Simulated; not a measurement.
Relaxation of Fe(fmdiPr)2 (C₁₄H₃₀FeN₄) with UKS r2SCAN-D4/def2-SVP.

```sh
$ dft run in.yaml --threads 2 --pin off --events-out ev --progress --plain --max-ram 32768MiB --backend cuda --devices 0, --max-vram 18GiB
```

```yaml
crystal:
  periodic: [false, false, false]
  atoms:
    - {symbol: Fe, position_ang: [0.107670, -0.225170, -0.175410]}
    - {symbol: N, position_ang: [1.008210, 0.151080, 1.755000]}
    - {symbol: C, position_ang: [0.760670, 0.066100, 3.168040]}
    - {symbol: C, position_ang: [-0.111230, 1.253770, 3.581580]}
    - {symbol: C, position_ang: [0.031900, -1.253520, 3.444280]}
    - {symbol: C, position_ang: [2.223200, 0.118780, 1.265240]}
    - {symbol: N, position_ang: [2.351410, 0.146390, -0.042060]}
    - {symbol: C, position_ang: [3.667250, 0.104220, -0.643880]}
    - {symbol: C, position_ang: [4.520690, 1.315010, -0.244590]}
    - {symbol: C, position_ang: [4.402510, -1.205800, -0.330260]}
    - {symbol: H, position_ang: [1.708350, 0.089310, 3.734560]}
    - {symbol: H, position_ang: [-1.015340, 1.251390, 2.976200]}
    - {symbol: H, position_ang: [-0.377770, 1.191120, 4.633820]}
    - {symbol: H, position_ang: [0.418910, 2.186860, 3.406540]}
    - {symbol: H, position_ang: [-0.312420, -1.302340, 4.474360]}
    - {symbol: H, position_ang: [0.691940, -2.096650, 3.251780]}
    - {symbol: H, position_ang: [-0.822660, -1.322420, 2.769250]}
    - {symbol: H, position_ang: [3.092950, 0.077190, 1.943370]}
    - {symbol: H, position_ang: [3.499450, 0.149940, -1.727950]}
    - {symbol: H, position_ang: [5.449060, 1.320770, -0.810830]}
    - {symbol: H, position_ang: [4.761440, 1.286060, 0.815330]}
    - {symbol: H, position_ang: [3.976470, 2.233750, -0.449940]}
    - {symbol: H, position_ang: [4.643630, -1.268620, 0.728310]}
    - {symbol: H, position_ang: [5.326910, -1.264360, -0.900000]}
    - {symbol: H, position_ang: [3.772780, -2.053840, -0.592010]}
    - {symbol: N, position_ang: [-1.638970, 0.862120, -0.853060]}
    - {symbol: C, position_ang: [-2.034550, 2.162350, -1.320900]}
    - {symbol: C, position_ang: [-2.354470, 3.042180, -0.111010]}
    - {symbol: C, position_ang: [-0.864520, 2.751310, -2.117930]}
    - {symbol: C, position_ang: [-2.187800, -0.231540, -1.323190]}
    - {symbol: N, position_ang: [-1.707210, -1.381270, -0.906540]}
    - {symbol: C, position_ang: [-2.266850, -2.621790, -1.400640]}
    - {symbol: C, position_ang: [-3.759200, -2.754760, -1.071690]}
    - {symbol: C, position_ang: [-2.023090, -2.797770, -2.905710]}
    - {symbol: H, position_ang: [-2.924550, 2.092200, -1.970990]}
    - {symbol: H, position_ang: [-1.486170, 3.068750, 0.543580]}
    - {symbol: H, position_ang: [-2.605040, 4.053040, -0.423130]}
    - {symbol: H, position_ang: [-3.191970, 2.625950, 0.443450]}
    - {symbol: H, position_ang: [-1.038710, 3.797570, -2.356740]}
    - {symbol: H, position_ang: [-0.720850, 2.196560, -3.042990]}
    - {symbol: H, position_ang: [0.041960, 2.659170, -1.515390]}
    - {symbol: H, position_ang: [-3.027950, -0.166210, -2.036240]}
    - {symbol: H, position_ang: [-1.730320, -3.420520, -0.872020]}
    - {symbol: H, position_ang: [-4.110200, -3.751430, -1.328430]}
    - {symbol: H, position_ang: [-4.346040, -2.027860, -1.627860]}
    - {symbol: H, position_ang: [-3.918590, -2.587120, -0.009100]}
    - {symbol: H, position_ang: [-2.583560, -2.058940, -3.474310]}
    - {symbol: H, position_ang: [-2.333130, -3.789810, -3.225640]}
    - {symbol: H, position_ang: [-0.964210, -2.671200, -3.124220]}
basis:
  gaussian: {orbitals: def2-SVP, fitting: {mean_field: def2-universal-jkfit}}
magnetization: {spin_polarized: true, initial_magnetization: 4}
hamiltonian: {xc: r2scan, dispersion: d4}
scf: {lower_state_search: "off"}
output: {orbitals: {seedname: orbitals}}
relax: {f_tol: 0.03, max_steps: 70}
```

Run time 1.8 min (2 threads of AMD EPYC 7R13 on a shared host and a share (18 GiB) of an NVIDIA H100 80GB HBM3), peak host memory 1.2 GiB.

Positions (Å) and forces (eV/Å) at steps 1, 2, 3, 4, 5 of 8:

```xyz
49
step=1 energy=-55324.4662 eV
Fe    0.108   -0.225   -0.175   -0.284    0.652    0.764
N     1.008    0.151    1.755   -0.643   -0.271   -0.557
C     0.761    0.066    3.168   -0.838   -0.128   -0.066
C    -0.111    1.254    3.582    0.462   -0.402   -0.010
C     0.032   -1.254    3.444    0.352    0.473    0.040
C     2.223    0.119    1.265    0.085    0.217   -0.128
N     2.351    0.146   -0.042   -0.974   -0.539   -0.675
C     3.667    0.104   -0.644    0.188   -0.037    0.175
C     4.521    1.315   -0.245   -0.404   -0.411   -0.339
C     4.403   -1.206   -0.330   -0.344    0.464   -0.328
H     1.708    0.089    3.735    0.186    0.018    0.036
H    -1.015    1.251    2.976   -0.428    0.042   -0.214
H    -0.378    1.191    4.634   -0.180    0.031    0.474
H     0.419    2.187    3.407    0.174    0.433   -0.085
H    -0.312   -1.302    4.474   -0.205   -0.113    0.466
H     0.692   -2.097    3.252    0.228   -0.400   -0.104
H    -0.823   -1.322    2.769   -0.351   -0.085   -0.164
H     3.093    0.077    1.943    0.206    0.084    0.157
H     3.499    0.150   -1.728    0.058    0.011   -0.228
H     5.449    1.321   -0.811    0.458    0.062   -0.195
H     4.761    1.286    0.815    0.148    0.013    0.483
H     3.976    2.234   -0.450   -0.188    0.426   -0.070
H     4.644   -1.269    0.728    0.133   -0.057    0.483
H     5.327   -1.264   -0.900    0.456   -0.103   -0.208
H     3.773   -2.054   -0.592   -0.211   -0.395   -0.094
N    -1.639    0.862   -0.853    0.853   -0.163    0.180
C    -2.035    2.162   -1.321    0.668    0.399    0.305
C    -2.354    3.042   -0.111   -0.057   -0.295   -0.541
C    -0.865    2.751   -2.118   -0.525   -0.135    0.216
C    -2.188   -0.232   -1.323   -0.240   -0.079    0.190
N    -1.707   -1.381   -0.907    1.286    0.024    0.166
C    -2.267   -2.622   -1.401   -0.137    0.063   -0.206
C    -3.759   -2.755   -1.072    0.665   -0.050    0.024
C    -2.023   -2.798   -2.906    0.047   -0.076    0.655
H    -2.925    2.092   -1.971   -0.158   -0.066   -0.092
H    -1.486    3.069    0.544    0.365    0.068    0.322
H    -2.605    4.053   -0.423   -0.108    0.493   -0.066
H    -3.192    2.626    0.443   -0.344   -0.155    0.293
H    -1.039    3.798   -2.357    0.009    0.499   -0.166
H    -0.721    2.197   -3.043    0.131   -0.225   -0.393
H     0.042    2.659   -1.515    0.324    0.057    0.145
H    -3.028   -0.166   -2.036   -0.281    0.016   -0.104
H    -1.730   -3.421   -0.872    0.058   -0.225    0.068
H    -4.110   -3.751   -1.328   -0.246   -0.420   -0.115
H    -4.346   -2.028   -1.628   -0.310    0.309   -0.251
H    -3.919   -2.587   -0.009   -0.126    0.056    0.447
H    -2.584   -2.059   -3.474   -0.248    0.323   -0.289
H    -2.333   -3.790   -3.226   -0.133   -0.433   -0.245
H    -0.964   -2.671   -3.124    0.421    0.029   -0.156
49
step=2 energy=-55325.0978 eV
Fe    0.078   -0.172   -0.110   -0.143    0.116    0.095
N     0.910    0.106    1.758   -0.241   -0.151   -0.482
C     0.659    0.034    3.177   -0.095    0.077    0.186
C    -0.191    1.233    3.610    0.101   -0.194   -0.072
C    -0.027   -1.297    3.511    0.061    0.244   -0.141
C     2.127    0.142    1.242    0.247   -0.193   -0.069
N     2.235    0.038   -0.079   -0.595   -0.160    0.324
C     3.553    0.028   -0.698    0.184    0.132   -0.055
C     4.386    1.268   -0.335   -0.172   -0.195   -0.073
C     4.332   -1.260   -0.389   -0.231    0.148   -0.066
H     1.626    0.079    3.719    0.061   -0.008    0.026
H    -1.128    1.231    3.036   -0.144    0.048   -0.026
H    -0.427    1.194    4.682   -0.043    0.001    0.099
H     0.336    2.173    3.398    0.028    0.090   -0.025
H    -0.320   -1.356    4.568   -0.009    0.011    0.079
H     0.638   -2.141    3.281    0.033   -0.085   -0.035
H    -0.929   -1.395    2.885   -0.066   -0.061    0.019
H     3.016    0.230    1.913   -0.126    0.009   -0.113
H     3.382    0.054   -1.787   -0.048    0.009   -0.066
H     5.325    1.289   -0.904    0.103    0.010   -0.061
H     4.643    1.267    0.733    0.059    0.032    0.107
H     3.825    2.186   -0.550   -0.064    0.113   -0.030
H     4.584   -1.314    0.678    0.031   -0.031    0.154
H     5.269   -1.301   -0.960    0.103   -0.006   -0.067
H     3.728   -2.141   -0.643   -0.036   -0.092   -0.014
N    -1.534    0.911   -0.852    0.466   -0.298    0.087
C    -1.942    2.219   -1.304   -0.064    0.225    0.056
C    -2.286    3.099   -0.100    0.072   -0.115   -0.172
C    -0.823    2.837   -2.157   -0.121   -0.155    0.231
C    -2.135   -0.199   -1.248    0.116   -0.238   -0.268
N    -1.541   -1.352   -0.942    0.249    0.685   -0.032
C    -2.118   -2.606   -1.404   -0.166   -0.152    0.048
C    -3.598   -2.758   -1.018    0.268    0.032   -0.040
C    -1.924   -2.811   -2.915    0.087    0.082    0.260
H    -2.851    2.122   -1.933   -0.040   -0.019   -0.043
H    -1.408    3.168    0.556    0.087    0.061    0.121
H    -2.579    4.111   -0.412   -0.014    0.109   -0.012
H    -3.108    2.655    0.476   -0.060   -0.034    0.067
H    -1.043    3.877   -2.438   -0.039    0.063   -0.011
H    -0.669    2.250   -3.072    0.048   -0.050   -0.070
H     0.113    2.815   -1.575    0.058    0.055   -0.038
H    -3.076   -0.144   -1.852    0.192   -0.032    0.189
H    -1.561   -3.407   -0.891    0.047   -0.036    0.053
H    -3.966   -3.762   -1.269   -0.046   -0.109   -0.025
H    -4.222   -2.031   -1.558   -0.098    0.045   -0.044
H    -3.736   -2.593    0.058   -0.016    0.013    0.124
H    -2.503   -2.069   -3.482   -0.062    0.109   -0.098
H    -2.256   -3.811   -3.226   -0.034   -0.113   -0.030
H    -0.864   -2.695   -3.181    0.075    0.007   -0.049
49
step=3 energy=-55325.2559 eV
Fe    0.067   -0.161   -0.098   -0.007   -0.039   -0.053
N     0.830    0.051    1.748    0.043   -0.096    0.049
C     0.577    0.024    3.172    0.035   -0.093    0.062
C    -0.271    1.228    3.591    0.003    0.006   -0.085
C    -0.104   -1.300    3.536   -0.055    0.011    0.029
C     2.048    0.047    1.228    0.132    0.300    0.138
N     2.122   -0.045   -0.096    0.088   -0.020    0.223
C     3.424   -0.014   -0.756    0.051   -0.072   -0.023
C     4.245    1.240   -0.418   -0.049   -0.030    0.031
C     4.220   -1.293   -0.462    0.033    0.021   -0.035
H     1.551    0.075    3.708   -0.043    0.013    0.013
H    -1.229    1.221    3.041    0.054   -0.001    0.032
H    -0.489    1.213    4.673    0.021   -0.012   -0.070
H     0.250    2.169    3.350   -0.040   -0.036    0.015
H    -0.348   -1.350    4.612    0.020   -0.004   -0.079
H     0.548   -2.153    3.281   -0.044    0.044    0.017
H    -1.041   -1.409    2.957    0.101    0.024    0.069
H     2.944    0.175    1.883   -0.093   -0.134   -0.090
H     3.219    0.011   -1.843   -0.036   -0.011    0.044
H     5.173    1.278   -1.016   -0.070   -0.010    0.007
H     4.544    1.252    0.646   -0.031    0.001   -0.071
H     3.664    2.155   -0.619    0.012   -0.040    0.002
H     4.488   -1.350    0.609   -0.022    0.007   -0.056
H     5.157   -1.321   -1.044   -0.030   -0.015    0.020
H     3.626   -2.189   -0.710    0.014    0.058    0.001
N    -1.429    0.943   -0.871   -0.005    0.050   -0.182
C    -1.870    2.262   -1.275    0.021    0.031   -0.124
C    -2.206    3.122   -0.055    0.034   -0.084    0.038
C    -0.778    2.906   -2.138    0.015    0.070    0.038
C    -2.007   -0.169   -1.301   -0.376   -0.022    0.278
N    -1.404   -1.307   -0.967   -0.196    0.149   -0.200
C    -1.981   -2.587   -1.367    0.023   -0.054   -0.083
C    -3.451   -2.755   -0.952    0.043    0.066   -0.005
C    -1.803   -2.816   -2.875   -0.010   -0.052    0.012
H    -2.788    2.157   -1.895    0.019    0.030    0.033
H    -1.317    3.216    0.596   -0.045   -0.004   -0.034
H    -2.531    4.135   -0.351    0.029   -0.077    0.005
H    -3.010    2.654    0.538    0.045    0.035   -0.017
H    -1.051    3.934   -2.440    0.025   -0.085    0.017
H    -0.599    2.307   -3.047   -0.005    0.038    0.052
H     0.171    2.947   -1.569   -0.124    0.004   -0.061
H    -2.989   -0.129   -1.838    0.286   -0.028   -0.047
H    -1.402   -3.367   -0.838    0.013    0.066   -0.009
H    -3.808   -3.776   -1.171    0.054    0.048    0.024
H    -4.110   -2.058   -1.500    0.053   -0.043    0.045
H    -3.578   -2.566    0.127    0.013   -0.007   -0.040
H    -2.392   -2.082   -3.453    0.032   -0.033    0.039
H    -2.140   -3.825   -3.168    0.020    0.036   -0.003
H    -0.745   -2.703   -3.165   -0.053   -0.007    0.036
49
step=4 energy=-55325.2930 eV
Fe    0.054   -0.144   -0.081    0.005   -0.004   -0.011
N     0.817    0.027    1.778    0.066    0.028    0.038
C     0.569    0.008    3.204   -0.009    0.007   -0.027
C    -0.286    1.213    3.599   -0.009    0.026    0.014
C    -0.110   -1.310    3.582   -0.020   -0.015    0.024
C     2.034    0.041    1.254    0.060   -0.238    0.183
N     2.095   -0.070   -0.068    0.190    0.103    0.048
C     3.382   -0.041   -0.757   -0.036    0.011   -0.039
C     4.193    1.223   -0.448    0.024   -0.011   -0.001
C     4.191   -1.314   -0.479    0.023    0.013    0.011
H     1.541    0.071    3.741   -0.031    0.004    0.001
H    -1.244    1.193    3.050    0.048   -0.015    0.017
H    -0.504    1.211    4.680    0.001    0.009   -0.032
H     0.227    2.155    3.346   -0.019   -0.036    0.010
H    -0.342   -1.354    4.660    0.016    0.000   -0.047
H     0.534   -2.167    3.325   -0.023    0.027    0.017
H    -1.054   -1.419    3.017    0.053    0.019    0.033
H     2.936    0.108    1.905   -0.052    0.055   -0.061
H     3.146   -0.024   -1.838   -0.013   -0.014    0.042
H     5.103    1.268   -1.072   -0.052    0.002    0.020
H     4.519    1.248    0.607   -0.034   -0.007   -0.058
H     3.595    2.129   -0.641    0.012   -0.045    0.006
H     4.478   -1.370    0.587   -0.011    0.000   -0.049
H     5.118   -1.340   -1.078   -0.041    0.002    0.020
H     3.596   -2.211   -0.716    0.011    0.032    0.002
N    -1.416    0.972   -0.900   -0.120    0.007   -0.030
C    -1.866    2.289   -1.297    0.021   -0.021    0.037
C    -2.181    3.131   -0.060   -0.017    0.016    0.020
C    -0.790    2.949   -2.164    0.009    0.031   -0.003
C    -2.007   -0.143   -1.302    0.045    0.113   -0.381
N    -1.383   -1.273   -0.988   -0.245   -0.069    0.003
C    -1.936   -2.568   -1.374    0.025   -0.014    0.046
C    -3.394   -2.753   -0.932   -0.004   -0.013   -0.024
C    -1.767   -2.815   -2.877   -0.025    0.000   -0.007
H    -2.794    2.188   -1.902    0.022    0.017    0.021
H    -1.283    3.222    0.576   -0.031   -0.016   -0.043
H    -2.514    4.145   -0.340    0.011   -0.029    0.020
H    -2.973    2.656    0.543    0.033    0.019   -0.026
H    -1.079    3.970   -2.466    0.009   -0.055    0.012
H    -0.603    2.352   -3.072   -0.008    0.027    0.026
H     0.160    3.007   -1.601   -0.067   -0.001   -0.023
H    -2.943   -0.108   -1.911    0.075   -0.026    0.147
H    -1.334   -3.326   -0.839   -0.001    0.045   -0.021
H    -3.732   -3.785   -1.128    0.022    0.046    0.020
H    -4.075   -2.078   -1.480    0.054   -0.027    0.035
H    -3.506   -2.550    0.146    0.019   -0.003   -0.044
H    -2.368   -2.094   -3.460    0.027   -0.035    0.022
H    -2.092   -3.831   -3.158    0.016    0.041    0.016
H    -0.712   -2.691   -3.173   -0.029   -0.004    0.018
49
step=5 energy=-55325.2821 eV rejected
Fe    0.057   -0.142   -0.090   -0.050    0.064    0.073
N     0.814   -0.054    1.807   -0.192   -0.041   -0.066
C     0.523   -0.011    3.221    0.146   -0.076    0.080
C    -0.310    1.229    3.542    0.011   -0.026    0.011
C    -0.195   -1.297    3.632   -0.031   -0.015    0.018
C     2.035   -0.036    1.304    0.249    0.076   -0.258
N     2.106   -0.062   -0.025   -0.503   -0.095   -0.013
C     3.344   -0.041   -0.780    0.157   -0.081    0.251
C     4.162    1.216   -0.491    0.047    0.055   -0.038
C     4.171   -1.310   -0.555    0.046   -0.054   -0.004
H     1.473    0.054    3.794    0.055   -0.016   -0.044
H    -1.250    1.194    2.970   -0.040    0.057   -0.020
H    -0.554    1.295    4.615   -0.006   -0.049    0.007
H     0.234    2.143    3.257   -0.017    0.013   -0.031
H    -0.362   -1.338    4.720   -0.072    0.037   -0.003
H     0.392   -2.185    3.344   -0.002    0.061   -0.012
H    -1.169   -1.352    3.116    0.020   -0.051    0.041
H     2.935    0.009    1.953    0.023    0.017    0.084
H     3.044   -0.026   -1.842    0.006    0.055   -0.038
H     5.026    1.294   -1.169    0.026    0.012   -0.027
H     4.553    1.209    0.541   -0.034    0.003   -0.006
H     3.537    2.113   -0.615    0.010    0.053   -0.005
H     4.530   -1.372    0.487   -0.059    0.004   -0.007
H     5.059   -1.334   -1.207   -0.020    0.007   -0.033
H     3.561   -2.203   -0.763    0.021   -0.026    0.018
N    -1.374    0.995   -1.006    0.268    0.074    0.168
C    -1.829    2.332   -1.304   -0.107   -0.020   -0.207
C    -2.145    3.080   -0.007    0.014   -0.015   -0.031
C    -0.765    3.056   -2.131    0.040    0.042   -0.007
C    -1.970   -0.110   -1.414   -0.132   -0.326    0.044
N    -1.411   -1.246   -1.004    0.410    0.277    0.106
C    -1.902   -2.567   -1.348   -0.129    0.097   -0.256
C    -3.350   -2.765   -0.903   -0.053   -0.065    0.027
C    -1.726   -2.876   -2.838    0.016   -0.017   -0.062
H    -2.763    2.284   -1.906    0.002   -0.077   -0.025
H    -1.238    3.136    0.616    0.001   -0.016    0.054
H    -2.497    4.107   -0.199    0.023   -0.014   -0.047
H    -2.924    2.548    0.562    0.020   -0.001    0.029
H    -1.119    4.044   -2.468    0.040    0.037    0.066
H    -0.492    2.467   -3.022   -0.048    0.010    0.066
H     0.147    3.190   -1.522   -0.028    0.013   -0.072
H    -2.882   -0.084   -2.046   -0.087    0.051   -0.032
H    -1.266   -3.277   -0.791   -0.036   -0.022    0.072
H    -3.665   -3.812   -1.032   -0.015   -0.046    0.029
H    -4.043   -2.142   -1.493    0.030    0.034    0.008
H    -3.457   -2.489    0.156   -0.057   -0.026    0.048
H    -2.340   -2.204   -3.461    0.018    0.031    0.038
H    -2.032   -3.909   -3.073    0.030   -0.010    0.028
H    -0.672   -2.749   -3.133   -0.011    0.006   -0.022
```

Single mean-field runs in def2-SVP are fitted with def2-universal-jkfit.
